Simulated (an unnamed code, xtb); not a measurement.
System: C₃H₂O (charge 0, singlet). 
Structure (B3LYP-D3(BJ)/def2-TZVP (unnamed code) minimum search):
```xyz
6

C     -1.8242    -0.0073    -0.0665
C     -0.5456     0.3188    -0.0300
C      0.6946    -0.0373     0.0266
O      1.8528    -0.1694     0.0731
H     -2.6022     0.7497    -0.1187
H     -2.1688    -1.0398    -0.0467
```
Charge 0, spin multiplicity 1.

Harmonic wavenumbers from GFN2-xTB (xtb, at its own minimum), cm⁻¹: 173, 221, 386, 597, 913, 974, 1026, 1410, 1774, 2313, 3000, 3059.

Question: Give the harmonic wavenumbers at B3LYP-D3(BJ)/def2-TZVP (unnamed code, finite differences of forces, unscaled).

Answer: 149, 266, 501, 697, 950, 1031, 1078, 1489, 1768, 2231, 3080, 3152 cm⁻¹. Zero-point energy 23.4 kcal/mol.

Question: From these and the geometry, give the ideal-gas thermochemistry at 298.15 K and 1 atm (rigid rotor, harmonic oscillator).

Answer: Point group Cs, rotational symmetry number 1. Rotational constants 173, 4.356, 4.249 GHz. S(trans) 37.88, S(rot) 22.13, S(vib) 5.55, S(elec, spin only) 0.00, S 65.6 cal/(mol K). H(298) - H(0) 3.35 kcal/mol; G - E(el) 7.2 kcal/mol.
